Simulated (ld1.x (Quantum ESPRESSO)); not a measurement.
plutonium (Pu) PAW: all-electron and pseudo phase curves

ld1.x (Quantum ESPRESSO) 7.5 input, shortened:

```
&input
   title='Pu', zed=94., rel=1, dft='PBE', iswitch=3,
   config='[Rn] 5f6 6d0 7s1.75 7p0'
 /
 &inputp
   pseudotype=3, lpaw=.true., tm=.true., lloc=-2, rcloc=2.30,
   nlcc=.true., new_core_ps=.true., rcore=1.20,
   which_augfun='PSQ', rmatch_augfun_nc=.true.
 /
8
6S  1  0   2.00   0.00  2.35  2.70  0.0
7S  2  0   1.75   0.00  2.35  2.70  0.0
6P  2  1   6.00   0.00  2.30  2.65  0.0
7P  3  1   0.00   0.00  2.30  2.65  0.0
6D  3  2   0.00   0.00  2.00  2.50  0.0
6D  3  2   0.00   5.05  2.00  2.50  0.0
5F  4  3   6.00   0.00  1.10  1.30  0.0
5F  4  3   0.00   4.00  1.10  1.30  0.0
 &test
   configts(1)='5f6 6s2 6p6 6d0 7s1.75 7p0'
 /
```

The phase is arctan(r·u′/u) with u = r·R(r), unwrapped; energies in Ry, scanned from -6 to 5 Ry. A pole is an energy at which the radial function vanishes at the test radius. The pseudo phase is shifted by a multiple of π to meet the all-electron one at the reference energy, and phase errors are pseudo minus all-electron; the curves can meet again beyond the range given. Levels narrower than the energy grid can be missing from the lists of poles.

Problem. For each channel, where are the poles, and over which energies does the pseudopotential scatter like the atom?

Solution.

| channel | radius (bohr) | reference energy (Ry) | poles, all-electron | poles, pseudo | unbroken range about the reference energy with phases within 0.05 rad | phase error 1 Ry above the reference energy (rad) |
| --- | --- | --- | --- | --- | --- | --- |
| s | 2.97 | -0.37 | -3.65, 2.53 | -5.04, -3.66, 1.24 | -3.7 to 0.0 | -0.149 |
| p | 2.97 | -0.14 | -1.50, 4.43 | -1.50, 3.07 | below 0.9 | -0.032 |
| d | 2.97 | -0.19 | 0.94 | 0.93 | below 3.3 | -0.003 |
| f | 2.97 | -0.25 | -0.14, 4.07 | -0.14, 4.07 | the whole range | +0.001 |

The ghost test of this file was not conclusive. Its overlap operator is not positive definite in a basis up to 400 Ry (lowest eigenvalue s -0.46), so the file is unfit for use: the generalised eigenproblem breaks down once the basis is large enough, and its test numbers describe a broken file.

Phases in the d channel:

| E (Ry) | all-electron | pseudo |
| --- | --- | --- |
| -6.00 | 1.429 | 1.428 |
| -5.48 | 1.422 | 1.421 |
| -4.96 | 1.413 | 1.413 |
| -4.44 | 1.403 | 1.403 |
| -3.92 | 1.391 | 1.390 |
| -3.40 | 1.375 | 1.375 |
| -2.88 | 1.355 | 1.354 |
| -2.36 | 1.326 | 1.325 |
| -1.84 | 1.282 | 1.281 |
| -1.32 | 1.201 | 1.200 |
| -0.80 | 0.996 | 0.994 |
| -0.28 | -0.042 | -0.042 |
| 0.24 | -1.279 | -1.281 |
| 0.76 | -1.527 | -1.529 |
| 1.28 | -1.634 | -1.638 |
| 1.80 | -1.716 | -1.722 |
| 2.32 | -1.810 | -1.820 |
| 2.84 | -1.976 | -1.994 |
| 3.36 | -2.455 | -2.506 |
| 3.88 | -3.768 | -3.801 |
| 4.40 | -4.331 | -4.334 |
| 4.92 | -4.505 | -4.505 |

Cost: the run behind this took 2.5 s (wall time) on one thread (processor not recorded).
